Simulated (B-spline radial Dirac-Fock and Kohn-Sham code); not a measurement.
**X-ray scattering factor of Au⁷⁸⁺**

System: the Au⁷⁸⁺ ion, 1s1.

Method: configuration-average Dirac-Fock orbitals. Computed with a radial finite-basis atomic code. f₀ is the Fourier transform of the spherical electron density, S the Waller-Hartree incoherent function, and s = sin θ/λ. The electron scattering factor follows from the Mott-Bethe formula f_e = 0.023934 Å⁻¹·(Z − f₀)/s².

| s (Å⁻¹) | f₀ | S | f_e (Å) |
| --- | --- | --- | --- |
| 0 | 1.000 | 0.000 | – |
| 0.09 | 1.000 | 0.000 | 230.476 |
| 0.12 | 1.000 | 0.000 | 129.643 |
| 0.14 | 1.000 | 0.000 | 95.248 |
| 0.18 | 1.000 | 0.000 | 57.619 |
| 0.22 | 1.000 | 0.000 | 38.571 |
| 0.27 | 1.000 | 0.000 | 25.608 |
| 0.33 | 1.000 | 0.001 | 17.143 |
| 0.41 | 1.000 | 0.001 | 11.106 |
| 0.5 | 0.999 | 0.001 | 7.467 |
| 0.62 | 0.999 | 0.002 | 4.857 |
| 0.77 | 0.998 | 0.003 | 3.149 |
| 0.95 | 0.997 | 0.005 | 2.069 |
| 1.17 | 0.996 | 0.008 | 1.364 |
| 1.44 | 0.994 | 0.012 | 0.900 |
| 1.78 | 0.991 | 0.018 | 0.589 |
| 2.2 | 0.986 | 0.027 | 0.386 |
| 2.72 | 0.979 | 0.041 | 0.252 |
| 3.35 | 0.969 | 0.061 | 0.166 |
| 4.14 | 0.953 | 0.091 | 0.109 |
| 5.11 | 0.930 | 0.134 | 0.072 |
| 6.31 | 0.897 | 0.196 | 0.047 |
| 7.78 | 0.850 | 0.278 | 0.031 |

f₀ starts at the number of electrons, 1. The sum of ⟨r²⟩ over the electrons is 0.0003839 bohr². For an ion f_e diverges as s goes to zero, because of the net charge.
